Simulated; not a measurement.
Consider the formal exchange of groups at the Si–C bond: `N[SiH2][CH2][GeH3]` + `[SiH3]Cl` → `N[SiH2][SiH2]Cl` + `[CH3][GeH3]`.

Computed with an electronic-structure code on PBE0-D4/def2-TZVP structures; ΔE is electronic, products minus reactants. CBS: MP2 limit from def2 TZ/QZ plus the TZ coupled-cluster correction, frozen cores. This one scheme is used for every species. Functionals use def2-TZVPP. B3LYP here is the variant with VWN-RPA as its local correlation; programs differ in this. For Ge outer-core shells are correlated without core-valence functions, which leaves a few kJ/mol of doubt a bond. Scalar relativity is left out up to krypton. One conformer a species, not always the lowest.

`N[SiH2][CH2][GeH3]`:

```xyz
13

N    -1.020    0.693   -1.666
Si   -1.177   -0.549   -0.490
C     0.380   -0.981    0.456
Ge    1.311    0.588    1.164
H    -0.979    1.662   -1.400
H    -0.548    0.532   -2.541
H    -2.189   -0.085    0.497
H    -1.665   -1.766   -1.195
H     1.079   -1.529   -0.183
H     0.121   -1.639    1.292
H     0.303    1.553    1.818
H     2.356    0.183    2.220
H     2.028    1.338    0.028
```

`[SiH3]Cl`:

```xyz
5

Si   -0.058   -0.013   -0.114
Cl    0.863    0.197    1.709
H     0.041    1.273   -0.842
H    -1.477   -0.370    0.114
H     0.630   -1.086   -0.868
```

`N[SiH2][SiH2]Cl`:

Z-matrix (Å, degrees):
```
Si
Si 1 2.342
N 1 1.718 2 105.7
H 1 1.495 2 108.2 3 -125.3
H 1 1.488 2 110.9 3 117.7
Cl 2 2.076 1 106.4 3 45.5
H 2 1.485 1 113.6 3 163.4
H 2 1.485 1 113.3 3 -71.8
H 3 1.008 1 118.9 2 -45.8
H 3 1.007 1 120.6 2 170.4
```

`[CH3][GeH3]`:

Cartesian coordinates in Å:
```
C -0.293 -0.614 -0.781
Ge 0.259 0.544 0.691
H -1.335 -0.911 -0.659
H -0.188 -0.093 -1.733
H 0.324 -1.513 -0.807
H -0.613 1.812 0.733
H 1.729 0.967 0.519
H 0.117 -0.192 2.036
```

Task: Is it downhill or uphill in electronic energy at CCSD(T)/CBS, and by how much? (Estimate.)

Result: The calculation gave: Uphill: ΔE = +11.3 kJ/mol.

Task: What do these levels give: B3LYP-D4, ωB97X-V, PBE, PBE0, CCSD(T)/def2-TZVPP, MP2/CBS(def2)? (An estimate is asked.)

Result: the program gave: B3LYP-D4 4.1, ωB97X-V 6.9, PBE -6.0, PBE0 -1.2, CCSD(T)/def2-TZVPP 12.0, MP2/CBS(def2) 17.3 kJ/mol.

Largest T1 diagnostic among the species: 0.011.

From PBE to PBE0 (25 % exact exchange), in def2-TZVPP and without D4, ΔE moves by +4.8 kJ/mol.

Wall-clock times of runs on species here (5 to 13 atoms): PBE0-D4/def2-TZVPP single point (4 runs), 1.1 to 5.5 s each on 2 to 4 threads; B3LYP-D4/def2-TZVPP single point (4 runs), 1.6 to 8 s each on 2 to 4 threads; wB97X-V/def2-TZVPP single point (4 runs), 3.5 to 14 s each on 2 to 4 threads; PBE0-D4/def2-TZVP relaxation (4 runs), 5.5 to 55 s each on 2 to 4 threads; PBE0-D4/def2-TZVP vibrational analysis (3 runs), 13 s to 3.3 min each on 2 threads; CCSD(T)/def2-TZVPP single point (4 runs), 2.6 s to 7.2 min each on 2 to 4 threads. They ran on Arm Neoverse V1 or Arm Neoverse V2 (where recorded). Some hosts were shared, and the program was a development build.
